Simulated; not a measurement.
A set of 12 reactions (redistribution), with CCSD(T)/CBS values in kJ/mol:

| reaction | ΔE |
| --- | --- |
| `BOCBS` + `OB(O)[SiH3]` → `OB(O)BS` + `BOC[SiH3]` | 1.8 |
| `[CH3][Al]([SiH3])[CH2]O` + `[AlH2][BH]Cl` → `[CH3][Al]([SiH3])[Cl]` + `OC[BH][AlH2]` | -96.6 |
| `Cl[Si](Cl)(Cl)I` + `[Ag][I]` → `Cl[Si](Cl)(I)I` + `[Cl][Ag]` | 76.0 |
| `N[Si](Cl)(Cl)Cl` + `N[SiH](F)[Si](N)(Cl)Cl` → `N[Si](Cl)(Cl)[Si](N)(Cl)Cl` + `N[SiH](F)Cl` | -13.7 |
| `ClBCl` + `N=C(N)BO` → `N=C(N)BCl` + `OBCl` | -9.7 |
| `C[SiH](O)O[SiH](O)O` + `CN[Si](F)(F)F` → `O[SiH](O)N[Si](F)(F)F` + `CO[SiH](C)O` | 77.7 |
| `O[SiH2][SnH2][OH]` + `O[SiH](Cl)Br` → `O[SiH2][SnH2][Cl]` + `O[SiH](O)Br` | -100.6 |
| `FB([SiH3])C[SiH3]` + `N[Si](N)(O)O` → `NB([SiH3])C[SiH3]` + `N[Si](O)(O)F` | -89.6 |
| `[NH2][Ge][Br]` + `[NH2][Ge]([F])([F])[F]` → `[NH2][Ge][NH2]` + `[F][Ge]([F])([F])[Br]` | 44.2 |
| `C[CH2][Ga]([F])[F]` + `C#CO[SiH3]` → `C#[C][Ga]([F])[F]` + `CCO[SiH3]` | -46.9 |
| `O[SiH2]O[SiH2][SiH3]` + `O[SiH](F)F` → `O[SiH2]O[SiH2]F` + `O[SiH](F)[SiH3]` | 14.9 |
| `C[CH2][Mg][CH3]` + `ClBCl` → `[CH3][MgH]` + `CCB(Cl)Cl` | -37.1 |

Computed with an electronic-structure code on PBE0-D4/def2-TZVP structures; ΔE is electronic, products minus reactants. CCSD(T)/CBS adds triple-zeta CCSD(T) − MP2 to the extrapolated MP2 energy (def2 sets, frozen cores). This one scheme is used for every species. Functionals use def2-TZVPP. B3LYP here is the variant with VWN-RPA as its local correlation; programs differ in this. def2 core potentials past Kr. For Ag, Br, Ga, Ge, I, Mg, Sn outer-core shells are correlated without core-valence functions, which leaves a few kJ/mol of doubt a bond. Scalar relativity is left out up to krypton. Each species was taken in one conformer, which may not be the lowest.

Question: Give the mean, mean absolute and largest difference (level minus CCSD(T)/CBS, kJ/mol) for: PBE0-D4, B3LYP-D4, ωB97M-V, r2SCAN, PBE0, B3LYP, HF/def2-TZVPP, MP2/def2-TZVPP, CCSD/def2-TZVPP, CCSD(T)/def2-TZVPP, HF/def2-QZVPP, MP2/def2-QZVPP, HF/CBS(def2), CCSD/CBS(def2). (Estimate.)

Answer: Computed: 
```csv
level,mean,mean absolute,largest
PBE0-D4,0.6,3.7,15.9
B3LYP-D4,0.3,2.9,11.6
ωB97M-V,-0.6,2.7,-11.4
r2SCAN,-0.3,3.5,10.2
PBE0,1.4,3.5,15.8
B3LYP,1.7,3.3,11.3
HF/def2-TZVPP,-2.2,7.7,-15.7
MP2/def2-TZVPP,-1.2,1.5,-4.4
CCSD/def2-TZVPP,-1.0,2.0,-8.3
CCSD(T)/def2-TZVPP,-0.9,1.8,-7.5
HF/def2-QZVPP,-2.5,7.4,-16.0
MP2/def2-QZVPP,-0.8,1.1,-2.6
HF/CBS(def2),-2.5,7.3,-16.1
CCSD/CBS(def2),-0.1,1.1,-3.0
```

The largest T1 diagnostic in the set is 0.018, for `[Cl][Ag]` (customary mark 0.02).

CCSD(T)/CBS is a level of theory with its own doubt, and the functionals carry their triple-zeta basis error, so these figures describe this set and don't rank the functionals.

Wall times of runs on species here (2 to 15 atoms): PBE0-D4/def2-TZVPP single point (47 runs), 0.55 to 13 s each on 2 to 4 threads, plus one NVIDIA H100 GPU for 5 of the runs; wB97M-V/def2-TZVPP single point (47 runs), 2 to 18 s each on 2 to 4 threads, plus one NVIDIA H100 GPU for 5 of the runs; MP2/def2-QZVPP single point (40 runs), 4.4 to 41 s each on 2 to 4 threads, plus one NVIDIA H100 GPU for 5 of the runs; PBE0-D4/def2-TZVP vibrational analysis (37 runs), 9 s to 5 min each on 2 to 4 threads, plus one NVIDIA H100 GPU for one of the runs. They ran on various AMD EPYC, Arm Neoverse and Intel Xeon processors (where recorded). Some hosts and some GPUs were shared, so the times are rough. The program was a development build.
